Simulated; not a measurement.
Born–Oppenheimer molecular dynamics of C₂H₉BS (13 atoms, charge 0, multiplicity 1). It starts at the highest image of a converged band. Of that band: Neighbouring images differ by up to 1.9 eV, so the band resolves the path poorly. A vibrational analysis at the climbing image gives one clearly imaginary mode, 1514i cm⁻¹: a first-order saddle point.

Computed with an electronic-structure code, RHF/6-31G*.

```json
{
 "ensemble": "NVE (velocity Verlet)",
 "time step": "0.5 fs",
 "steps asked": "200",
 "starting velocities drawn for": "300 K",
 "seed": "6834"
}
```

First frame:

```xyz
13
Properties=species:S:1:pos:R:3
B -0.035 0.275 0.053
H -0.124 -0.277 1.230
C 1.413 -0.010 -0.545
H 1.494 -1.058 -0.828
H 1.582 0.580 -1.443
H 2.226 0.199 0.144
C -1.401 0.021 -0.730
H -1.495 -1.034 -0.979
H -2.289 0.301 -0.170
H -1.414 0.577 -1.664
S -0.147 2.278 0.815
H 1.137 2.461 1.097
H -0.157 0.751 1.382
```

What does the run give?

All steps were run.

```json
{
 "steps done": "200",
 "time covered": "100 fs",
 "mean temperature over the second half": "1416 K",
 "spread of the potential energy over the second half": "13.9 meV per atom",
 "mean potential energy of the second half above the start": "-122.0 meV per atom"
}
```

The conserved energy stayed within 0.28 meV per atom of its start (net change -0.084 meV per atom), so the integration is sound. The kinetic energy rose, since the run started high on the potential surface and went downhill. It ends in pieces (C2H7BS + H2), so much of that is their flight and rotation, not heat. A run of 0.1 ps of so small a system gives no equilibrium averages. The orbitals stay closed-shell, which can raise the energy where a bond breaks towards radicals; this wasn't checked here.

What happens to the structure?

Between its relaxed ends the band would form B1–S11, H2–H13 and break B1–H2, S11–H13. These pairs go: B1–S11 2.15 → 1.83 Å, H2–H13 1.04 → 0.71 Å, B1–H2 1.30 → 10.86 Å, S11–H13 1.63 → 11.15 Å. In the last frame they stand as after the step (other bonds may differ from the relaxed reactants and products). Also parted: B1–H13 1.42 → 10.15 Å. It ends as C2H7BS + H2. Pairs count as bonded within 1.25 times the sum of covalent radii (0.12 Å more for H–H). Another seed would give other details.

How do temperature and energy run in time?


```json
{"time (fs)": "0", "T (K)": "300", "potential energy less start (eV)": "0.000", "conserved less start (meV/atom)": "0.00"}
{"time (fs)": "5", "T (K)": "99", "potential energy less start (eV)": "0.287", "conserved less start (meV/atom)": "0.12"}
{"time (fs)": "10", "T (K)": "251", "potential energy less start (eV)": "0.071", "conserved less start (meV/atom)": "0.05"}
{"time (fs)": "15", "T (K)": "388", "potential energy less start (eV)": "-0.124", "conserved less start (meV/atom)": "0.05"}
{"time (fs)": "20", "T (K)": "934", "potential energy less start (eV)": "-0.903", "conserved less start (meV/atom)": "-0.08"}
{"time (fs)": "25", "T (K)": "1283", "potential energy less start (eV)": "-1.396", "conserved less start (meV/atom)": "0.12"}
{"time (fs)": "30", "T (K)": "1546", "potential energy less start (eV)": "-1.771", "conserved less start (meV/atom)": "-0.02"}
{"time (fs)": "35", "T (K)": "1631", "potential energy less start (eV)": "-1.895", "conserved less start (meV/atom)": "-0.13"}
{"time (fs)": "40", "T (K)": "1456", "potential energy less start (eV)": "-1.641", "conserved less start (meV/atom)": "0.18"}
{"time (fs)": "45", "T (K)": "1461", "potential energy less start (eV)": "-1.652", "conserved less start (meV/atom)": "-0.12"}
{"time (fs)": "50", "T (K)": "1302", "potential energy less start (eV)": "-1.424", "conserved less start (meV/atom)": "0.07"}
{"time (fs)": "55", "T (K)": "1350", "potential energy less start (eV)": "-1.492", "conserved less start (meV/atom)": "0.11"}
{"time (fs)": "60", "T (K)": "1303", "potential energy less start (eV)": "-1.427", "conserved less start (meV/atom)": "-0.01"}
{"time (fs)": "65", "T (K)": "1418", "potential energy less start (eV)": "-1.587", "conserved less start (meV/atom)": "0.19"}
{"time (fs)": "70", "T (K)": "1484", "potential energy less start (eV)": "-1.682", "conserved less start (meV/atom)": "0.05"}
{"time (fs)": "75", "T (K)": "1594", "potential energy less start (eV)": "-1.839", "conserved less start (meV/atom)": "0.06"}
{"time (fs)": "80", "T (K)": "1598", "potential energy less start (eV)": "-1.844", "conserved less start (meV/atom)": "0.18"}
{"time (fs)": "85", "T (K)": "1466", "potential energy less start (eV)": "-1.659", "conserved less start (meV/atom)": "-0.04"}
{"time (fs)": "90", "T (K)": "1365", "potential energy less start (eV)": "-1.512", "conserved less start (meV/atom)": "0.16"}
{"time (fs)": "95", "T (K)": "1200", "potential energy less start (eV)": "-1.280", "conserved less start (meV/atom)": "0.05"}
{"time (fs)": "100", "T (K)": "1347", "potential energy less start (eV)": "-1.490", "conserved less start (meV/atom)": "-0.08"}
```

Run time: 5.9 min on 1 thread of Arm Neoverse V1, on a shared host, peak memory 0.15 GiB.
